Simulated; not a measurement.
The francium ion Fr3+, configuration [Hg] 6p4. Calculated with a radial shooting solver on a logarithmic mesh with Libxc functionals: scalar-relativistic Kohn-Sham, Wu-Cohen GGA, spin-unpolarised, spherical densities, point nucleus.

Normalised radial functions P(r) = r R(r), r in bohr:

r             4f       5p       5d
0.001045  0.0000   0.0043   0.0000
0.001636  0.0000   0.0089   0.0001
0.00254   0.0000   0.0180   0.0002
0.003976  0.0000   0.0364   0.0007
0.006173  0.0000   0.0711   0.0022
0.009662  0.0002   0.1339   0.0070
0.01512   0.0012   0.2304   0.0215
0.02348   0.0054   0.3346   0.0600
0.03675   0.0241   0.3509   0.1502
0.05707   0.0925   0.1149   0.3011
0.08932   0.3042  -0.3566   0.4215
0.1387    0.7656  -0.4415   0.2322
0.2171    1.3953   0.3492  -0.3602
0.3398    1.6380   0.6472  -0.5585
0.5276    1.1375  -0.5921   0.2898
0.8257    0.4085  -1.2909   1.1098
1.282     0.0637  -0.6004   0.8412
2.007     0.0029  -0.0808   0.2475
3.116     0.0000  -0.0024   0.0251
4.877     0.0000  0.0000   0.0005

4f: eigenvalue -272.38 eV, 0 radial nodes, <r> = 0.397 bohr, 90 % of the charge inside 0.622 bohr. 5p: eigenvalue -171.45 eV, 3 radial nodes at r = 0.0642, 0.184, 0.442 bohr, <r> = 0.847 bohr, 90 % of the charge inside 1.21 bohr. 5d: eigenvalue -85.347 eV, 2 radial nodes at r = 0.169, 0.470 bohr, <r> = 1.03 bohr, 90 % of the charge inside 1.51 bohr.

Cost: the calculation behind this took 0.14 s of wall time on one thread (processor not recorded).
